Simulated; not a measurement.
Reactions of C3H5F (`C=CCF`).

Gas-phase electronic energies from the program, PBE0-D4/def2-TZVP geometries. CBS: MP2 limit from def2 TZ/QZ plus the TZ coupled-cluster correction, frozen cores. Small cases extrapolate CCSD(T) itself. Functionals use def2-TZVPP. Open shells (•) are unrestricted, without spin–orbit coupling. Spin–orbit coupling would lower the free atoms: a little for C, F. Elements past krypton have def2 core potentials. Bonds to I are less sure, by a few kJ/mol each and by 10 to 20 or more in all where they break to atoms, as the def2 sets lack core-valence functions. One conformer a species, not always the lowest.

```csv
reaction,ωB97M-V (kcal/mol)
`C=CCF` → `C=C(C)F`,-7.4
`C=CCF` + `BO` → `BOCF` + ethylene,7.4
`C=CCF` → `C=CF` + `[CH2]` (triplet),103.5
`C=CCF` → `C/C=C\F`,-3.5
`C=CCF` + H₂ → propene + H–F,-23.7
`C=CCF` + `O=CN[SiH3]` → `C=CN([SiH3])C=O` + fluoromethane,6.1
`C=CCF` + `OCF` → `C=CCOCF` + H–F,-0.6
`C=CCF` → 3 C• + F• + 5 H•,868.7
`C=CCF` → ethylene + `[CH]F`,90.0
`C=CCF` + HI → `FCI` + ethylene,7.4
```

Give the CCSD(T)/CBS values in the same order. (Estimate.)

The program gave: -6.5, 7.6, 103.4, -2.9, -26.3, 5.3, -3.0, 865.2, 90.7, 6.0 kcal/mol.

Largest T1 diagnostic: 0.018, for `[CH]F`.

Extrapolated directly: `C=CCF` → 3 C• + F• + 5 H•; `C=CCF` → ethylene + `[CH]F`.

Wall-clock times of runs on species here (2 to 13 atoms): PBE0-D4/def2-TZVPP single point (19 runs), 0.05 to 3.5 s each; PBE0-D4/def2-TZVP vibrational analysis (16 runs), 0.15 s to 1.8 min each. They ran on 2 to 4 threads of various AMD EPYC and Arm Neoverse processors (where recorded). Some hosts were shared, so the times are rough. The program was a development build.
